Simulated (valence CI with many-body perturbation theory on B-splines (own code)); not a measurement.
## Hs37+: fill in the table

Computed by configuration interaction combined with many-body perturbation theory (CI+MBPT): three valence electrons over a frozen Dirac-Fock core [Xe] 4f14, a basis of 7 s, 7 p, 8 d, 6 f, 4 g, 1 h functions for each j, with the one-electron correlation potential Σ1, the two-electron term Σ2, the three-electron term Σ3, Breit, model QED; selected CI, second order for the rest, scaled by the run's own slope (own B-spline code, finite nucleus).

The last digits are not significant, and no measured levels were compared; by estimate large intervals hold to a few tenths of a per cent, small ones and those within an open d or f shell to about a per cent. The list stops below the first excitations out of the core.

| Level | E (eV) |
| --- | --- |
| (5d3/2^3) J=3/2 | 0.000 |
| (5d3/2^2 5d5/2) J=5/2 [a] | 29.611 |
| (5d3/2^2 5d5/2) J=3/2 | 31.206 |
| (5d3/2^2 5d5/2) J=1/2 | 32.901 |
| (5d3/2^2 5d5/2) J=9/2 | ? |
| (5d3/2^2 5d5/2) J=7/2 | 32.927 |
| (5d3/2^2 5d5/2) J=5/2 [b] | ? |
| (5d3/2 5d5/2^2) J=7/2 [a] | ? |
| (5d3/2 5d5/2^2) J=9/2 | 63.608 |
| (5d3/2 5d5/2^2) J=3/2 [a] | 64.739 |
| (5d3/2 5d5/2^2) J=1/2 | ? |
| (5d3/2 5d5/2^2) J=5/2 [a] | ? |
| (5d3/2 5d5/2^2) J=11/2 | ? |
| (5d3/2 5d5/2^2) J=5/2 [b] | 68.844 |
| (5d3/2 5d5/2^2) J=7/2 [b] | 68.863 |
| (5d3/2 5d5/2^2) J=3/2 [b] | 74.908 |
| (5d5/2^3) J=9/2 | 95.905 |
| (5d5/2^3) J=3/2 | 99.614 |
| (5d5/2^3) J=5/2 | 102.704 |

Levels are named by their leading jj configuration (3d3/2^4 stands for four electrons in 3d with j = 3/2), which in mixed levels can hold well under half, so a name can repeat and another be missing. Letters in brackets count levels of one name in rising energy.

Question: The levels stand in rising order. What does the calculation give for the missing energies?

Answer: (5d3/2^2 5d5/2) J=9/2 32.902; (5d3/2^2 5d5/2) J=5/2 [b] 40.014; (5d3/2 5d5/2^2) J=7/2 [a] 61.941; (5d3/2 5d5/2^2) J=1/2 65.644; (5d3/2 5d5/2^2) J=5/2 [a] 65.771; (5d3/2 5d5/2^2) J=11/2 66.505.

Run time: the run behind this took 62 s of wall time on one thread of Intel Xeon at 2.3 GHz. The host was shared with other jobs.
